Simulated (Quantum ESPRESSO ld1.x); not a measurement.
Species: Lr2+. Configuration: [Rn] 5f14 7s1 (the NIST ground configuration).

All-electron calculation, Dirac Kohn-Sham, revPBE, spin-unpolarised, spherical densities, point nucleus. Program: ld1.x of Quantum ESPRESSO 7.5.

Energy parts (eV):
total: -1028197
kinetic: 1367550
electron-nucleus: -2754353
Hartree: 374818
exchange-correlation: -16213

Orbitals (lengths in bohr, moments of r in powers of bohr; r(max) is where P^2 peaks; r(90%) holds 90 % of the orbital's charge):
orbital  occ.  eigenvalue (eV)  r(max)  r(90%)      <r>      <r^2>  small-component weight
1s1/2       2          -153868  0.0065  0.0214  0.01138  0.0001856                1.68e-01
2s1/2       2         -30069.9   0.040  0.0750  0.04689   0.002683                4.06e-02
2p1/2       2         -29069.0   0.028  0.0643  0.03730   0.001798                4.07e-02
2p3/2       4         -22222.9   0.038  0.0801  0.04918   0.002953                3.25e-02
3s1/2       2         -7861.89   0.115   0.183   0.1231    0.01751                1.41e-02
3p1/2       2         -7412.80   0.105   0.175   0.1149    0.01556                1.41e-02
3p3/2       4         -5788.89   0.126   0.204   0.1361    0.02157                1.16e-02
3d3/2       4         -5122.51   0.097   0.181   0.1165    0.01595                1.15e-02
3d5/2       6         -4819.09   0.101   0.189   0.1225    0.01750                1.10e-02
4s1/2       2         -2140.38   0.254   0.380   0.2651    0.07952                5.34e-03
4p1/2       2         -1932.69   0.250   0.380   0.2619    0.07830                5.23e-03
4p3/2       4         -1486.02   0.289   0.435   0.3018     0.1035                4.30e-03
4d3/2       4         -1170.50   0.275   0.435   0.2947     0.1000                4.08e-03
4d5/2       6         -1092.92   0.284   0.451   0.3059     0.1075                3.87e-03
4f5/2       6         -677.195   0.236   0.440   0.2873    0.09572                3.52e-03
4f7/2       8         -655.269   0.240   0.447   0.2926    0.09913                3.44e-03
5s1/2       2         -512.891   0.513   0.754   0.5351     0.3205                1.90e-03
5p1/2       2         -426.153   0.526   0.781   0.5500     0.3400                1.79e-03
5p3/2       4         -307.625   0.598   0.899   0.6331     0.4502                1.42e-03
5d3/2       4         -183.836   0.632   0.996   0.6870     0.5362                1.19e-03
5d5/2       6         -166.548   0.653    1.04   0.7149     0.5806                1.11e-03
6s1/2       2         -86.9531    1.07    1.67    1.173      1.537                4.65e-04
6p1/2       2         -60.6436    1.16    1.87    1.298      1.897                3.75e-04
6p3/2       4         -42.0158    1.37    2.28    1.571      2.783                2.52e-04
5f5/2       6         -29.2982   0.754    1.54   0.9725      1.147                6.39e-04
5f7/2       8         -26.6410   0.772    1.60    1.006      1.233                6.04e-04
7s1/2       1         -18.0837    2.67    4.30    3.000      10.05                6.94e-05

The highest occupied level is 7s1/2 at -18.084 eV. Summed over all electrons, <r^2> = 57.03 bohr^2, which gives a Langevin (diamagnetic) susceptibility term of -45.2 x 10^-6 cm^3/mol. The density falls to 0.001 e/bohr^3 at r = 4.03 bohr.

Cost: the calculation behind this took 1.8 s of wall time on one thread (processor not recorded).
